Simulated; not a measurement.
HfO, singlet, geometry from GFN2-xTB (such geometries of metal compounds can be far from the true shape) (core potentials on Hf).

Here is a job for the program.
Input:
```yaml
crystal:
  periodic: [false, false, false]
  atoms:
    - {symbol: Hf, position_ang: [-0.00000000, -0.00000000, -0.17306172]}
    - {symbol: O, position_ang: [0.00000000, 0.00000000, 1.55755544]}
basis:
  gaussian:
    orbitals: def2-SV_P_.json
hamiltonian:
  xc: b3lyp
```
The basis file holds def2-SV(P) in the JSON format of the Basis Set Exchange.

What does this run give for the total energy, number of basis functions?


```json
{
  "total_energy": "-123.1652 Eh",
  "number_of_basis_functions": "39"
}
```
